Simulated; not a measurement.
The first iterations of a band of ClH3Sn + H2 (7 atoms, charge 0, multiplicity 1).

Level of theory: RKS PBE-D4/def2-TZVP.

```yaml
movable_images: 9
climbing_image: yes
spring: 5.0 eV/Å²
optimiser: quadratic models (default)
start_path: through a guess of the saddle point
force_threshold: 0.03 eV/Å
iteration_limit: 60
end_points: relaxed
```

First end point:

```xyz
7
Properties=species:S:1:pos:R:3
Sn 0.402 0.000 -0.092
Cl 0.526 0.000 2.263
H 2.024 0.000 -0.647
H -0.443 1.428 -0.519
H -0.443 -1.428 -0.519
H -3.082 0.000 1.155
H -2.539 0.000 1.677
```

Last end point:

```xyz
7
Properties=species:S:1:pos:R:3
Sn -0.312 0.000 -0.598
Cl -0.831 0.000 3.749
H 1.293 0.000 0.002
H -0.613 1.409 -1.525
H -0.613 -1.410 -1.526
H -1.401 0.000 0.746
H -1.079 0.000 2.471
```

| iteration | highest image above the first end (eV) | largest band force component (eV/Å) |
| --- | --- | --- |
| 1 | 2.653 | 3.795 |
| 2 | 2.080 | 3.113 |
| 3 | 1.868 | 1.496 |
| 4 | 1.771 | 0.487 |

Problem. Does the band converge within its limit, and where does its top end?

Solution. It converged. It ended after 12 iterations with the highest image 1.767 eV above the first end. A vibrational analysis at the climbing image gives 2 clearly imaginary modes (938i, 129i cm⁻¹): a point of higher order, so a lower path passes nearby. The orbitals stay closed-shell, which can raise the energy where a bond breaks towards radicals; this wasn't checked here.

Time of the run: 87 s on 4 threads of Arm Neoverse V1 (shared host), peak memory 0.2 GiB.
